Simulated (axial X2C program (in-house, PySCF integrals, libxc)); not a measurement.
# A run on RhAt⁻ without results

A two-component calculation with an in-house all-electron X2C program for linear molecules (integrals from PySCF).

Input and command:
```json
{"zs": [85, 45], "q": -1, "bas": ["dyall-acv3z", "dyall-acv3z"], "r0": 2.72, "eom": "ea", "thr": -1.0, "nmax": 92, "grid": [1, 0.96, 1.045, 0.92, 1.09, 1.15], "rq": 0}
```
```bash
python soeom.py task.json out
```

Keys: zs atomic numbers; q charge; bas basis sets; r0 starting distance in Å; eom kind of EOM run; thr threshold in hartree for freezing inner shells (an s shell follows its p shell); nmax most natural virtual spinors; grid distances as factors; rq charge at which the geometry is sought.

Outcome:

The program refused: none of the low determinants of the reference species is a closed shell, which the EOM method needs.
